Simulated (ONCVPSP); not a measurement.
actinium (Ac): one change to an ONCV potential, before and after

```
Element                 : actinium
Generator               : ONCVPSP 4.0.1
Type                    : optimised norm-conserving Vanderbilt (ONCV)
Functional              : LDA (Perdew-Zunger)
Relativity              : scalar-relativistic
Frozen core             : [Xe] 4f14 5d10
Valence charge          : 11
Reference configuration : 6s2 6p6 (charge +3)
Partial waves           : 6s: rc 2.75 bohr, ncon 4, nbas 8, qcut 4.4 1/bohr, 2 projectors, debl 3.5 Ha; 6p: rc 3.10 bohr, ncon 4, nbas 8, qcut 5.5 1/bohr, 2 projectors, debl 1.9 Ha; d scattering state at 0.37 Ha: rc 2.35 bohr, ncon 4, nbas 8, qcut 3.7 1/bohr, 2 projectors, debl 1 Ha; f scattering state at 0.07 Ha: rc 3.05 bohr, ncon 4, nbas 7, qcut 4.2 1/bohr, 2 projectors, debl 2.7 Ha
Local potential         : polynomial inside 2.05 bohr (lpopt 5, dvloc0 6 Ha)
Core correction         : polynomial model core, fcfact 0.15
```

In the s channel the program set the typed energies aside and used -2.297, 0.050 Ha. In the p channel the program set the typed energies aside and used -1.524, 0.050 Ha. In the d channel the program set the typed energies aside and used 0.050, 1.050 Ha. In the f channel the program set the typed energies aside and used -0.779, 1.921 Ha.

Change: p: qcut 4.2.

Cutoffs: the cutoffs (Ha) at which the residual kinetic energy of the hardest occupied pseudo-wave falls to 1 and 0.1 mHa per electron; they do not see the model core or the augmentation charge, which bear on the density cutoff. Errors are all-electron minus pseudo energies relative to the spin-unpolarised reference configuration.

Problem. How do hardness, ghosts and transferability respond?

Solution. The potential gets neither clearly harder nor softer (6.4 Ha and 8.7 Ha → 6.4 Ha and 7.9 Ha); the s channel sets the loose cutoff, while the largest relative change is in p, which becomes softer; the errors of the 3 common tests hardly move; neither file shows a bound ghost.

```csv
quantity,base,changed
"cutoff, loose",6.4 Ha,6.4 Ha
"cutoff, tight",8.7 Ha,7.9 Ha
loose cutoff by channel,"s 6.4 Ha, p 5.9 Ha","s 6.4 Ha, p 3.9 Ha"
bound ghosts,none,none
GHOST(+) flags under 300 eV,none,none
tests with a reliable result,3 of 4,3 of 4
"error for 6s2 6p6 6d1 7s1, meV [ΔE -28.79 eV]",+43,+44
"error for 6s2 6p6 6d1, meV [ΔE -17.26 eV]",+29,+29
"error for 6s2 6p6 6d1 7p2, meV [ΔE -29.21 eV]",+34,+38
s: phases at 2.80 bohr within 0.05 rad from the reference energy up to (Ha; the scan ends near 5),2.3,2.3
p: phases at 3.15 bohr within 0.05 rad from the reference energy up to (Ha; the scan ends near 5),2.4,2.1
d: phases at 2.38 bohr within 0.05 rad from the reference energy up to (Ha; the scan ends near 5),2.6,2.6
f: phases at 3.10 bohr within 0.05 rad from the reference energy up to (Ha; the scan ends near 5),-0.5,-0.5
"rms error of d²Exc/dni dnj with the model core, mHa",0.25,0.29
```

Base: The cutoffs count occupied waves only; projector 2 of the f channel, the hardest unoccupied one, needs 29 Ha at the loose tolerance. Changed file: The cutoffs count occupied waves only; projector 2 of the f channel, the hardest unoccupied one, needs 29 Ha at the loose tolerance.

Time and hardware: of two timed runs behind this, the shorter needed 5.8 s of wall time and the longer 6 s, on one thread (processor not recorded).
